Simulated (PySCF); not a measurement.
**NMR problem set**

Method: shieldings: GIAO PBE0/pcSseg-1, geometry from GFN2-xTB, in PySCF 2.14.0 with density-fitted response routines (non-relativistic Hamiltonian, equivalent nuclei averaged, gas phase, a single conformation).

References, each an isolated molecule treated in the same way: 1H and 13C vs TMS. Where no couplings were computed, multiplicities follow the n + 1 count of equivalent neighbours, and m marks all less simple cases (inequivalent or close neighbours, rings, F or P nearby). Acid and N–H amide carbonyl carbons lie up to 10 ppm further downfield in solution (hydrogen bonding). Shifts are as computed. Against solution values, carbons near 30 ppm lie about +3 ppm off and those near 130 ppm about +5 ppm; carbons on Cl a further +6 ppm. Of 1309 compounds with measured shifts, 239 miss one by over three times the rms of a fit or turn the order of signals round; such compounds aren't used in these exercises. Carbons bonded to Cl come out too deshielded. OH and NH positions are gas-phase values without hydrogen bonding to other molecules.

Problem. C₃H₆O. 1H NMR (400 MHz, computed): δ 6.39 (m, 1H), 5.46 (m, 1H), 5.33 (m, 1H), 4.45 (d, 2H), 0.31 (br s, 1H). 13C{1H} NMR (computed): δ 149.2 (CH), 121.9 (CH2), 71.8 (CH2). What is it?

Solution. allyl alcohol (C(=C)CO). The formula gives 1 degree of unsaturation (no ring in the answer). 3 carbon signals for 3 carbons: no two carbons are equivalent. Carbon types of the structure: 1 × CH, 2 × CH2, leaving 1 H on heteroatoms. δC 149.2: alkene CH; the olefinic region. δC 121.9: terminal =CH2 carbon; an sp2 carbon of a C=C bond. δC 71.8: allylic sp3 CH2 bonded to O; the inductive effect lowers its shielding. δH 0.31: hydrogen on an alcohol oxygen; labile proton, position sensitive to the medium.

Problem. C₄H₁₂ClNSi₃. 1H NMR (500 MHz, computed): δ 7.55 (m, 1H), 5.71 (m, 1H), 5.58 (m, 1H), 5.18 (t, 2H), 4.48 (s, 3H), 4.43 (t, 2H), -0.15 (br s, 2H). 13C{1H} NMR (computed): δ 151.4, 148.1, 146.7, 127.3. Identify the compound.

Solution. SMILES C=C/C([SiH2][SiH2]N)=C(/[SiH3])Cl. The formula gives 2 degrees of unsaturation (no ring in the answer). 4 carbon signals for 4 carbons: no two carbons are equivalent. Carbon types of the structure: 2 × C, 1 × CH, 1 × CH2, leaving 9 H on heteroatoms. δC 151.4, 148.1: fully substituted alkene carbon; an sp2 carbon of a C=C bond. δC 146.7: alkene CH; as expected for a trigonal carbon in a double bond. δC 127.3: terminal =CH2 carbon; an sp2 carbon of a C=C bond. δH -0.15: hydrogen on a nitrogen bonded to Si; exchangeable; this is the value without hydrogen bonding to other molecules.

The data come from this structure; uniqueness wasn't tested.

Problem. C₄H₁₁NO₃Si. 1H NMR (300 MHz, computed): δ 6.20 (br s, 1H), 4.95 (s, 2H), 4.59 (s, 2H), 2.62 (s, 6H). 13C{1H} NMR (computed): δ 177.6 (C), 61.7 (CH2), 38.2 (CH3). Give a structure.

Solution. `CN(C)[SiH2]OCC(=O)O`. Rings plus π bonds: 1 (no ring in the answer). 3 carbon signals for 4 carbons: some carbons are equivalent by symmetry or fast rotation. Carbon types of the structure: 1 × C, 1 × CH2, 2 × CH3, leaving 3 H on heteroatoms. δC 177.6: carboxylic acid carbon; it is a carbonyl in resonance with an O or N lone pair, the region of acids, esters and amides. δC 61.7: sp3 CH2 bonded to O, α to a carbonyl; deshielded by the electronegative neighbour. δH 4.59: hydrogen on an sp3 CH2 bonded to O, α to a carbonyl; its carbon carries O, which withdraws density. δH 2.62: hydrogen on a methyl carbon bonded to N; its carbon carries N, which withdraws density.

The shifts were computed for this structure.

Run times: 3 timed runs behind this (PBE0/pcSseg-1 NMR shielding; inputs of 10 to 21 atoms) took 5.9 to 80 s of wall time each, on one thread of Arm Neoverse N1 or Arm Neoverse V1. The hosts were shared with other jobs, which can slow a run.
